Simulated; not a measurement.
Consider the formal exchange of groups at a C–C bond: `CCCCCCCC#N` + `CCS` → `CCCCCCCS` + `CCC#N`.

Calculated with an electronic-structure code (gas phase, PBE0-D4/def2-TZVP geometries, no zero-point term in ΔE). CCSD(T)/CBS is the MP2 limit (def2-TZVPP, def2-QZVPP) plus CCSD(T) − MP2 in def2-TZVPP, frozen cores. Functionals use def2-TZVPP. B3LYP here is the variant with VWN-RPA as its local correlation; programs differ in this. One conformer a species, not always the lowest.

**Question.** Is it downhill or uphill in electronic energy at CCSD(T)/CBS, and by how much? (Best estimate.)

**Answer.** Computed: Uphill: ΔE = +0.9 kcal/mol.

**Question.** What do these levels give: LDA (SPW92), revPBE-D4, B97M-V, B3LYP-D4, ωB97X-V, PBE, CAM-B3LYP, HF/def2-SVP, MP2/def2-SVP, CCSD/def2-SVP, HF/def2-TZVPP, CCSD/CBS(def2)? (An estimate is asked.)

**Answer.** Computed: LDA (SPW92) 0.7, revPBE-D4 0.4, B97M-V 1.0, B3LYP-D4 0.7, ωB97X-V 0.9, PBE 1.5, CAM-B3LYP 1.7, HF/def2-SVP 1.7, MP2/def2-SVP 0.2, CCSD/def2-SVP 0.4, HF/def2-TZVPP 2.4, CCSD/CBS(def2) 1.2 kcal/mol.

Largest T1 diagnostic among the species: 0.012.

The D4 term adds −1.1 kcal/mol with B3LYP and −0.7 kcal/mol with PBE0; it sums over pairs of atoms, weighted by their polarisabilities, and B3LYP, whose exchange is more repulsive, gets the larger term. Leaving LDA and LC-ωPBE aside and taking each functional with its dispersion term where it has one, the values, not all of them listed here, spread over 1.0 kcal/mol, from revPBE-D4 to B2PLYP. LDA lies −0.8 kcal/mol from PBE without D4. In def2-TZVPP, CCSD(T) changes the Hartree–Fock value by −1.6 kcal/mol (the triples alone add −0.2 kcal/mol) and MP2 changes it by −1.7 kcal/mol.

Wall times of runs on species here (9 to 24 atoms): PBE-D4/def2-TZVPP single point (4 runs), 1.4 to 23 s each on 4 to 5 threads, plus one NVIDIA H100 GPU for 2 of the runs; PBE0-D4/def2-TZVP vibrational analysis (2 runs), 50 to 55 s each on 4 threads. They ran on various AMD EPYC, Arm Neoverse and Intel Xeon processors. The hosts and some GPUs were shared with other jobs. The program was a development build.
